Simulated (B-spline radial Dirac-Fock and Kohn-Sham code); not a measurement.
The computed values come from a B-spline atomic structure program: multi-electron Dirac-Fock with separately optimised hole states, Breit and Lamb-shift corrections added in first order. Correlation and solid-state effects are left out.

Question: An atom or ion in its tabulated ground configuration has these computed binding energies (the last is its least bound level). Which is it?

| level | binding energy (eV) |
| --- | --- |
| 1s | 88191.0 |
| 2s | 17978.6 |
| 2p1/2 | 17332.5 |
| 2p3/2 | 15283.2 |
| 3s | 6206.5 |
| 3p3/2 | 5442.6 |
| 4p | 2752.9 |

Answer: Tl⁴⁹⁺: Z = 81 with 32 electrons, [Ar] 3d10 4s2 4p2. The hydrogen-like estimate √(E/Ry) = 80.5 for the K level lies 0.5 below Z (screening lowers it, relativity raises it); the outermost level, at 2752.9 eV, fixes the charge.

Question: Identify the element and charge state from the binding energies below (tabulated ground configuration; the least bound level is included).

| level | binding energy (eV) |
| --- | --- |
| K | 130803.3 |
| L1 | 27103.5 |
| L3 | 21541.4 |
| M1 | 8863.1 |
| N1 | 3936.1 |
| N3 | 3399.3 |
| N4,5 | 3080.4 |

Answer: Cm⁵¹⁺: Z = 96 with 45 electrons, [Kr] 4d9. The hydrogen-like estimate √(E/Ry) = 98.1 for the K level lies 2.1 above Z (screening lowers it, relativity raises it); the outermost level, at 3080.4 eV, fixes the charge.

Question: Identify the element and charge state from the binding energies below (tabulated ground configuration; the least bound level is included).

```
level  binding energy (eV)
   L1              28349.8
   L3              21939.9
   M1               8505.2
   M2               8087.3
   M3               6780.4
   N1               3319.5
 N6,7               1981.7
```

Answer: Es⁴¹⁺: Z = 99 with 58 electrons, [Kr] 4d10 4f12.

Question: An atom or ion in its tabulated ground configuration has these computed binding energies (the last is its least bound level). Which is it?

```csv
level,binding energy (eV)
L1,7059.2
L2,6708.2
L3,6356.9
M1,2395.2
M2,2250.5
M3,2173.9
"M4,5",1943.8
```

Answer: Cs³¹⁺: Z = 55 with 24 electrons, [Ar] 3d6.
